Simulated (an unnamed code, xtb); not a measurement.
One start relaxed at several levels (xtb for GFN2-xTB, else the unnamed code in def2-TZVP with def2 ECPs; the unnamed code runs restricted): HfF2Cl2, start shape: tetrahedral.

```xyz
5

Hf     0.0140     0.1012    -0.0158
F      0.7269     1.6123     1.5747
F     -0.3384     1.1975    -2.0147
Cl    -2.3367    -1.0680     0.8169
Cl     1.9343    -1.8429    -0.3611
```
Charge 0, spin multiplicity 1.

Bonds are judged by distance (1.2 times the sum of covalent radii, 1.32 for bridging hydrogen, 1.5 where pieces are held stiffly; atoms across a flat four-ring of two O, N, S or halogen bridges, and doubly bridged s-block atoms, are not joined).

```tsv
level	first stationary point	lowering from it (kcal/mol)	final structure	point group	Cl–Hf bonds (Å)	F–Hf bonds (Å)	lowest mode (cm⁻¹)	rough cost (core-s, shared machine)
GFN2-xTB	minimum	0.0	same bonds, four-coordinate with largest angles of 159° and 102°, trans Cl/Cl	C2v	2.273	1.855	42	-
PBE	minimum	0.0	same bonds, tetrahedral	C2v	2.343	1.901	97	30
PBE0	minimum	0.0	same bonds, tetrahedral	C2v	[?]	[?]	99	60
```

Problem. Estimate the withheld PBE0 entries.

Solution. 
- PBE0, Cl–Hf bonds (Å): 2.332
- PBE0, F–Hf bonds (Å): 1.886

Spin–orbit coupling is left out, which matters for heavy atoms.
